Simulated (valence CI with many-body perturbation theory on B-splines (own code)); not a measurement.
Results of a calculation; reference values are marked as such.
Hyperfine factors and g values of Ac⁸³⁺

Method: relativistic CI+MBPT: four valence electrons over a frozen Dirac-Fock core [He], a basis of 11 s, 11 p, 9 d, 7 f, 5 g, 2 h, 1 i functions for each j, with the one-electron correlation potential Σ1 (screened to all orders), the two-electron term Σ2, the three-electron term Σ3, Breit, model QED; selected single and double excitations, second order for the rest (own B-spline code, finite nucleus).

The last digits are not significant, and no measured levels were compared; by estimate large intervals hold to a few tenths of a per cent, small ones and those within an open d or f shell to about a per cent. Among the levels kept, up to 290 cm⁻¹ of a level comes from second order outside the variational space, and about a tenth of that is noise between levels of different J, which matters for small intervals.

A/g_I is the dipole constant over the nuclear g factor μ/I (μ in nuclear magnetons, uniformly magnetised nucleus), B/Q the quadrupole constant per barn. Both hold the static response of the core; the bare values leave it out. Large factors of s and p1/2 electrons are usually good to 5 to 10 %; those of open d and f shells near neutrality can be off by tens of per cent, and small factors of p3/2, d and f electrons come from cancelling terms and can be off by a factor of two or in sign, in half-filled shells by more. B is blank for J = 1/2, where it vanishes, and for nearly pure S terms. Energies count from the lowest level. Levels with J = 0 are left out.

Levels are named by their leading jj configuration (3d3/2^4 stands for four electrons in 3d with j = 3/2), which in mixed levels can hold well under half, so a name can repeat and another be missing. Letters in brackets count levels of one name in rising energy.

```csv
Level,E (Ry),g,A/g_I (MHz),A/g_I bare,B/Q (MHz/b),B/Q bare
(2s^2 2p1/2 2p3/2) J=1,249.1,1.453,-3040000,-2990000,1590000,1590000
(2s^2 2p1/2 2p3/2) J=2,250.4,1.111,6140000,6150000,3080000,3080000
(2s 2p1/2^2 2p3/2) J=2,279.7,1.457,1.56e+07,1.55e+07,3110000,3110000
(2s 2p1/2^2 2p3/2) J=1,288.1,1.108,-1.26e+07,-1.24e+07,1710000,1710000
(2s^2 2p3/2^2) J=2,502.7,1.277,1560000,1590000,97000,97100
(2s 2p1/2 2p3/2^2) J=2 [a],526.4,1.531,1.07e+07,1.06e+07,292000,292000
(2s 2p1/2 2p3/2^2) J=3,529.8,1.273,1.41e+07,1.40e+07,-8180,-8230
(2s 2p1/2 2p3/2^2) J=1 [a],538.6,1.289,-1.62e+07,-1.60e+07,-648000,-649000
(2s 2p1/2 2p3/2^2) J=2 [b],539.0,1.025,-1400000,-1310000,-204000,-204000
(2s 2p1/2 2p3/2^2) J=1 [b],539.5,1.261,3.80e+07,3.77e+07,405000,405000
(2p1/2^2 2p3/2^2) J=2,571.4,1.284,1470000,1540000,93300,93400
(2s 2p3/2^3) J=2,785.6,1.427,1.58e+07,1.57e+07,-3220000,-3230000
(2s 2p3/2^3) J=1,793.9,1.129,-1.27e+07,-1.25e+07,-1470000,-1470000
(2p1/2 2p3/2^3) J=1,822.5,1.454,-3160000,-3050000,-1580000,-1590000
(2p1/2 2p3/2^3) J=2,823.8,1.104,6120000,6150000,-3270000,-3270000
(2s^2 2p1/2 3s) J=1,1197.8,1.280,1.85e+07,1.84e+07,-18800,-18900
(2s^2 2p1/2 3p1/2) J=1,1206.3,0.612,1.31e+07,1.30e+07,-4290,-4300
(2s 2p1/2^2 3s) J=1,1226.0,1.967,3.75e+07,3.72e+07,5020,5030
(2s 2p1/2^2 3p1/2) J=1,1235.6,1.300,3.22e+07,3.19e+07,-7840,-7840
(2s^2 2p1/2 3p3/2) J=2,1282.1,1.131,5360000,5350000,989000,990000
(2s^2 2p1/2 3p3/2) J=1,1282.2,1.491,-4380000,-4350000,499000,500000
(2s^2 2p1/2 3d3/2) J=2,1288.1,0.729,5230000,5210000,196000,197000
(2s^2 2p1/2 3d3/2) J=1,1290.2,0.823,-4660000,-4650000,91600,92100
(2s^2 2p1/2 3d5/2) J=2,1307.1,1.292,-1750000,-1750000,240000,241000
(2s^2 2p1/2 3d5/2) J=3,1307.6,1.081,3430000,3420000,189000,190000
(2s 2p1/2^2 3p3/2) J=2,1311.0,1.460,1.35e+07,1.33e+07,911000,912000
(2s 2p1/2^2 3p3/2) J=1,1311.3,1.146,-1.40e+07,-1.38e+07,504000,505000
(2s 2p1/2^2 3d3/2) J=1,1316.8,0.478,-1.43e+07,-1.41e+07,90400,90900
(2s 2p1/2^2 3d3/2) J=2,1317.2,1.081,1.47e+07,1.46e+07,176000,177000
(2s 2p1/2^2 3d5/2) J=3,1335.5,1.310,9820000,9720000,182000,183000
(2s 2p1/2^2 3d5/2) J=2,1337.0,1.040,-9550000,-9460000,148000,149000
```

(1) Take the isotope of mass number 227, with I = 3/2, μ = 1.1 μN and Q = 1.74 b. What is the hyperfine structure of (2s 2p1/2^2 2p3/2) J=2?

Results:

(1) From the table A = 1.15e+07 MHz, B = 5410000 MHz. Shifts from the centre of gravity in MHz: F = 1/2: -4.70e+07, F = 3/2: -3.45e+07, F = 5/2: -9130000, F = 7/2: 3.59e+07.

Timing: the calculation behind this took 3.2 min of wall time on one thread of Arm Neoverse V2. The host was shared, so the time is rough.
